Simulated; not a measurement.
A set of 12 reactions (substitution), with CCSD(T)/CBS values in kJ/mol:

```tsv
reaction	ΔE
`OC1=CC1` + HI → `IC1=CC1` + H₂O	-35.2
`C[S][Cd][Cl]` + `N=CBr` → `C/N=C\Br` + `[SH][Cd][Cl]`	-23.3
`CC(O)[SeH]` + `N[SiH](O)O` → `CN[SiH](O)O` + `OC[SeH]`	46.7
`[CH3][Ga]([OH])[OH]` + `[OH][AlH2]` → `C[O][AlH2]` + `[OH][GaH][OH]`	103.7
`O=C([SiH3])[SeH]` + `OCO` → `O=C([SiH3])OCO` + H₂Se	-36.4
`C[O][Y]([NH2])[NH2]` + `BN` → `BNC` + `[NH2][Y]([NH2])[OH]`	-25.4
`N=[C](Cl)[AlH][F]` + H–F → `N=C(F)Cl` + `[F][AlH2]`	77.1
`CCCCCCCCCl` + HCl → `ClCCCCl` + `CCCCC`	22.7
`B/C=C/O` + CH₃OH → `CO/C=C/O` + BH₃	137.7
`CN(C)C=O` + `CSS` → `CSSC` + `CNC=O`	-21.0
`CNCC(F)(F)F` + `[OH][Al]([F])[F]` → `[F][Al]([F])[O]CC(F)(F)F` + CH₃NH₂	19.1
`BC[SiH](F)Cl` + `N[SiH3]` → `BCN[SiH3]` + `F[SiH2]Cl`	111.5
```

Gas-phase electronic energies from the program, PBE0-D4/def2-TZVP geometries. CBS: MP2 limit from def2 TZ/QZ plus the TZ coupled-cluster correction, frozen cores. This one scheme is used for every species. Double bonds are as drawn, so ΔE can hold a change between cis and trans. DFT in def2-TZVPP. B3LYP here is the variant with VWN-RPA as its local correlation; programs differ in this. Elements past krypton have def2 core potentials. For Br, Cd, Ga, I, Se, Y outer-core shells are correlated without core-valence functions, which leaves a few kJ/mol of doubt a bond. Scalar relativity is left out up to krypton. One conformer a species, not always the lowest. Close contacts that the SMILES don't draw, and that count in the energies: F···Al 2.03 Å in `[F][Al]([F])[O]CC(F)(F)F`.

(1) Give the mean, mean absolute and largest difference (level minus CCSD(T)/CBS, kJ/mol) for: PBE-D4, r2SCAN-D4, PBE0-D4, ωB97X-V, B2PLYP, PBE, PBE0, B3LYP, HF/def2-TZVPP, MP2/def2-TZVPP, SCS-MP2/def2-TZVPP, CCSD/def2-TZVPP, HF/def2-QZVPP, SCS-MP2/def2-QZVPP. (Best estimate.)

The largest T1 diagnostic in the set is 0.015, for `O=C([SiH3])OCO` (customary mark 0.02).

CCSD(T)/CBS is a level of theory with its own doubt, and the functionals carry their triple-zeta basis error, so these figures describe this set and don't rank the functionals.

Results:

(1) The program gave:
```json
{"level": "PBE-D4", "mean": "-1.6", "mean absolute": "7.7", "largest": "-18.1"}
{"level": "r2SCAN-D4", "mean": "-1.9", "mean absolute": "7.2", "largest": "-21.6"}
{"level": "PBE0-D4", "mean": "-1.5", "mean absolute": "6.0", "largest": "18.9"}
{"level": "ωB97X-V", "mean": "-4.3", "mean absolute": "9.0", "largest": "-25.4"}
{"level": "B2PLYP", "mean": "-1.9", "mean absolute": "5.6", "largest": "-14.3"}
{"level": "PBE", "mean": "-1.8", "mean absolute": "9.0", "largest": "-22.2"}
{"level": "PBE0", "mean": "-1.7", "mean absolute": "7.1", "largest": "21.9"}
{"level": "B3LYP", "mean": "-3.2", "mean absolute": "8.8", "largest": "-21.6"}
{"level": "HF/def2-TZVPP", "mean": "-5.9", "mean absolute": "13.0", "largest": "-30.2"}
{"level": "MP2/def2-TZVPP", "mean": "1.2", "mean absolute": "2.5", "largest": "7.1"}
{"level": "SCS-MP2/def2-TZVPP", "mean": "-1.3", "mean absolute": "2.9", "largest": "-8.2"}
{"level": "CCSD/def2-TZVPP", "mean": "-1.0", "mean absolute": "4.7", "largest": "10.5"}
{"level": "HF/def2-QZVPP", "mean": "-6.2", "mean absolute": "13.2", "largest": "-30.2"}
{"level": "SCS-MP2/def2-QZVPP", "mean": "-0.9", "mean absolute": "2.2", "largest": "-4.4"}
```

Wall-clock times of runs on species here (2 to 26 atoms): PBE-D4/def2-TZVPP single point (48 runs), 0.2 to 14 s each on 2 to 4 threads, plus one NVIDIA H100 GPU for 4 of the runs; r2SCAN-D4/def2-TZVPP single point (48 runs), 0.45 to 15 s each on 2 to 4 threads, plus one NVIDIA H100 GPU for 4 of the runs; wB97X-V/def2-TZVPP single point (48 runs), 0.4 to 30 s each on 2 to 4 threads, plus one NVIDIA H100 GPU for 4 of the runs; MP2/def2-QZVPP single point (31 runs), 4.6 to 82 s each on 2 to 4 threads, plus one NVIDIA H100 GPU for 4 of the runs; PBE0-D4/def2-TZVP relaxation (48 runs), 0.65 s to 3.3 min each on 2 to 4 threads, plus one NVIDIA H100 GPU for 4 of the runs; PBE0-D4/def2-TZVP vibrational analysis (38 runs), 0.8 s to 9.3 min each on 2 to 4 threads, plus one NVIDIA H100 GPU for one of the runs. They ran on various AMD EPYC, Arm Neoverse and Intel Xeon processors (where recorded). Some hosts and some GPUs were shared, so the times are rough. The program was a development build.
